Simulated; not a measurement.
Correlation energies from several functionals, in hartree. Species: Ir4+ [Xe] 4f14 5d5; Pd [Kr] 4d10; Tc28+ [Ne] 3s2 3p3; Rg [Rn] 5f14 6d10 7s1. Calculated with a radial shooting solver on a logarithmic mesh with Libxc functionals: non-relativistic Kohn-Sham, exchange-only LDA, spin-polarised, spherical densities, point nucleus. Every spin shell is full or empty, so the densities are truly spherical. Functionals are evaluated on that one density, not self-consistently.

functional     Ir4+       Pd     Tc28+       Rg
PW92        -7.7134  -4.3376   -1.6822  -12.082
VWN5        -7.7459  -4.3566   -1.6889  -12.129
Wigner      -3.8756  -2.4549  -0.75106  -6.0189
PBEsol      -5.0417  -2.7306  -0.76870  -8.1585
LYP         -3.9831  -2.3141  -0.74035  -6.1961
P86         -5.0533  -2.7305  -0.89856  -8.2068
PW91        -4.8380  -2.6025  -0.76256  -7.8438
OP (B88)    -3.9037  -2.2444  -0.70958  -6.1156
TPSS        -4.4969  -2.4110  -0.65024  -7.3376
B95         -5.6018  -2.9180  -0.95798  -9.1853

Cost: 4 timed runs behind this took 0.16 to 0.52 s of wall time each, on one thread (processor not recorded).
